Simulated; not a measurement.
Reactions of BH4NS2 (`NB(S)S`).

Program: an electronic-structure code. Geometries: PBE0-D4/def2-TZVP. ΔE: electronic, gas phase. CCSD(T)/CBS is the MP2 limit (def2-TZVPP, def2-QZVPP) plus CCSD(T) − MP2 in def2-TZVPP, frozen cores. Small cases extrapolate CCSD(T) itself. DFT in def2-TZVPP. For Br, Se outer-core shells are correlated without core-valence functions, which leaves a few kJ/mol of doubt a bond. Scalar relativity is left out up to krypton. One conformer a species, not always the lowest.

```
                                             reaction  ωB97X-V (eV)  B2PLYP (eV)  CCSD/CBS(def2) (eV)  CCSD(T)/CBS(def2) (eV)
                          `NB(S)S` + H₂ → `NBS` + H₂S          0.29         0.25                 0.26                    0.32
                   `NB(S)S` + CH₃OH → `COB(S)S` + NH₃         -0.25        -0.25                -0.25                   -0.26
                      `NB(S)S` + NH₃ → `NB(N)S` + H₂S         -0.25        -0.25                -0.25                   -0.21
                     `NB(S)S` + HBr → `SB(S)Br` + NH₃          0.29         0.26                 0.24                    0.21
                          `NB(S)S` + H₂ → `SBS` + NH₃          0.70         0.66                 0.67                    0.69
`NB(S)S` + `[SiH3]C[SeH]` → `SBS` + `NC([SiH3])[SeH]`          1.83         1.85                 1.88                    1.85
```

Largest T1 diagnostic: 0.014, for `SBS`.

Extrapolated directly: `NB(S)S` + CH₃OH → `COB(S)S` + NH₃.

Wall-clock times of runs on species here (2 to 11 atoms): PBE0-D4/def2-TZVPP single point (13 runs), 0.05 to 4.4 s each on 2 to 4 threads; PBE0-D4/def2-TZVP vibrational analysis (11 runs), 0.15 s to 2.4 min each on 2 threads. They ran on AMD EPYC 7R13 or Arm Neoverse V1 (where recorded). Some hosts were shared with other jobs. The program was a development build.
